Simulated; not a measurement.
**Ligand exchange: KCl + C4H10S → KSH + C4H9Cl**

Species: KCl, singlet; C4H10S `CC(C)CS`, singlet; KSH `[SH][K]`, singlet; C4H9Cl (1-chloro-2-methylpropane) `CC(C)CCl`, singlet. The partners trade Cl for SH: K–Cl and C–SH bonds give way to K–SH and C–Cl.

Shapes, held fixed at every level: PBE0-D4/def2-TZVP. Flexible molecules stand in one conformer, not always the lowest. Programs: an electronic-structure code. Electronic energies: no zero-point or thermal term.

```csv
level,kind,ΔE (kJ/mol),less CCSD(T)/def2-TZVPP,core time (sum over the molecules)
HF/def2-TZVPP,Hartree–Fock,+97.1,+8.5,–
PBE-D4/def2-TZVPP,GGA,+84.3,-4.3,33 s
B3LYP-D4/def2-TZVPP,global hybrid,+90.3,+1.7,64 s
wB97M-V/def2-TZVPP,range-separated hybrid,+90.8,+2.2,1.9 min
wB97X-V/def2-TZVPP,range-separated hybrid,+93.3,+4.7,80 s
B2PLYP/def2-TZVPP,double hybrid,+89.8,+1.2,71 s
CCSD(T)/def2-TZVPP,coupled cluster or CI,+88.6,0.0,31 min
```

The highest level, CCSD(T)/def2-TZVPP, gives ΔE = +88.6 kJ/mol; the levels span +84.3 to +97.1. The column of differences is taken from that level and isn't an error. No measured value is set beside it here. Correlated rows may include outer-core shells of K, which these sets cover unevenly. Core time is wall time times threads, on shared x86 and Arm servers, and rough.

Run times: 27 timed runs behind this (inputs of 2 to 15 atoms) took 0.76 s to 16 min of wall time each (median 5 s), on 2 to 4 threads of various AMD EPYC, Arm Neoverse and Intel Xeon processors. The hosts were shared, so the times are rough. The program was a development build.
